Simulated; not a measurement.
C12H6S3⁻, that is benzotrithiophene with one electron more. Charge -1, multiplicity 2. Geometry PBE-D4/def2-SVP; atoms count from 1.

```xyz
21

C     2.8251   -0.1742    2.1598
C     2.7437    0.1744    0.8301
C     1.4090    0.1237    0.3004
C     0.4647   -0.2877    1.3107
S     1.2668   -0.5905    2.8586
C    -0.9336   -0.4157    1.0324
C    -2.0272   -0.8036    1.8759
C    -3.2617   -0.8068    1.2272
S    -3.0933   -0.3300   -0.4451
C    -1.3632   -0.1196   -0.2911
C    -0.4688    0.2934   -1.3344
C    -0.7252    0.6245   -2.6935
C     0.4112    0.9842   -3.4117
S     1.8705    0.9242   -2.4049
C     0.9295    0.4044   -0.9927
H     3.7246   -0.2135    2.7878
H     3.6198    0.4644    0.2308
H    -1.9025   -1.0727    2.9351
H    -4.2500   -1.0589    1.6282
H    -1.7310    0.5991   -3.1397
H     0.4918    1.2808   -4.4638
```

The highest occupied level of the relaxed charge -1 doublet lies above zero (up to 1.67 eV). By energy differences it is unbound by 0.41 eV (each at its own geometry, against the charge 0 singlet, at PBE0-D4/def2-SVP) and held by the finite basis.

Q: Estimate the Mulliken populations from the PBE0/def2-SVP orbitals of the program.

A: 
| atom | charge (e) | spin (α − β) |
| --- | --- | --- |
| C1 | -0.13 | -0.02 |
| C2 | -0.03 | -0.01 |
| C3 | 0.04 | -0.04 |
| C4 | -0.22 | 0.39 |
| S5 | 0.00 | 0.05 |
| C6 | 0.06 | -0.06 |
| C7 | -0.05 | 0.05 |
| C8 | -0.16 | 0.14 |
| S9 | 0.03 | -0.02 |
| C10 | -0.16 | -0.01 |
| C11 | 0.03 | 0.13 |
| C12 | -0.04 | -0.08 |
| C13 | -0.18 | 0.30 |
| S14 | -0.02 | 0.08 |
| C15 | -0.17 | 0.11 |
| H16 | 0.02 | 0.00 |
| H17 | -0.01 | 0.00 |
| H18 | -0.01 | 0.00 |
| H19 | 0.02 | -0.01 |
| H20 | -0.02 | 0.00 |
| H21 | 0.01 | -0.02 |
Mulliken values depend strongly on the basis.

Q: Where does the spin sit?

A: Summed by element: C 0.92, S 0.11, H -0.03, of 1 unpaired in all. Largest on single atoms: C4 0.39, C13 0.30, C8 0.14.

Q: And the Mayer bond orders between heavy atoms (over 0.3)?

A: C1–C2 1.60 (1.38 Å); C1–S5 1.09 (1.76 Å); C2–C3 1.21 (1.44 Å); C3–C4 1.24 (1.44 Å); C3–C15 1.45 (1.41 Å); C4–S5 1.01 (1.77 Å); C4–C6 1.25 (1.43 Å); C6–C7 1.27 (1.43 Å); C6–C10 1.38 (1.42 Å); C7–C8 1.47 (1.39 Å); C8–S9 1.10 (1.75 Å); S9–C10 1.09 (1.75 Å); C10–C11 1.24 (1.43 Å); C11–C12 1.33 (1.42 Å); C11–C15 1.22 (1.44 Å); C12–C13 1.47 (1.39 Å); C13–S14 1.04 (1.77 Å); S14–C15 1.02 (1.77 Å).
